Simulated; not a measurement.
Values are calculated unless marked as measured or tabulated.
I IV, configuration [Kr] 4d10 5s2 5p1 5d1 (not the ground configuration).

Level of theory: scalar-relativistic Kohn-Sham, BLYP, spin-unpolarised, spherical densities, finite nucleus; Fermi nuclear charge, rms radius 4.75 fm (a radial shooting solver on a logarithmic mesh with Libxc functionals).

Energy parts (eV):
| part | energy |
|---|---|
| total | -193583.597 |
| kinetic | 203195.102 |
| electron-nucleus | -466647.634 |
| Hartree | 74782.503 |
| exchange-correlation | -4913.567 |

Orbitals (lengths in bohr, moments of r in powers of bohr; r(90%) holds 90 % of the orbital's charge):
| orbital | occ. | eigenvalue (eV) | <r^4> | <1/r> | r(90%) | <r> |
|---|---|---|---|---|---|---|
| 1s | 2 | -33023.13 | 2.642e-06 | 56.83 | 0.0490 | 0.02722 |
| 2s | 2 | -5132.105 | 0.0004502 | 13.02 | 0.181 | 0.1172 |
| 2p | 6 | -4610.506 | 0.0003254 | 12.46 | 0.167 | 0.1025 |
| 3s | 2 | -1063.602 | 0.01934 | 4.667 | 0.462 | 0.3141 |
| 3p | 6 | -894.5656 | 0.02031 | 4.437 | 0.468 | 0.3122 |
| 3d | 10 | -641.2239 | 0.01774 | 4.200 | 0.453 | 0.2886 |
| 4s | 2 | -215.2647 | 0.5609 | 1.889 | 1.07 | 0.7393 |
| 4p | 6 | -162.2211 | 0.7716 | 1.730 | 1.16 | 0.7908 |
| 4d | 10 | -84.7722 | 1.609 | 1.449 | 1.39 | 0.9143 |
| 5s | 2 | -48.2638 | 19.64 | 0.7222 | 2.60 | 1.812 |
| 5p | 1 | -35.8395 | 35.52 | 0.6195 | 3.02 | 2.088 |
| 5d | 1 | -20.2013 | 132.1 | 0.4443 | 4.21 | 2.874 |

The highest occupied level is 5d at -20.201 eV. The density falls to 0.001 e/bohr^3 at r = 4.03 bohr. The electron density at the nucleus is 2.572e+05 e/bohr^3 (large components only). Summed over all electrons, <r^2> = 38.87 bohr^2, which gives a Langevin (diamagnetic) susceptibility term of -30.8 x 10^-6 cm^3/mol.

The calculation behind this needed 0.16 s of wall time on one thread (processor not recorded).
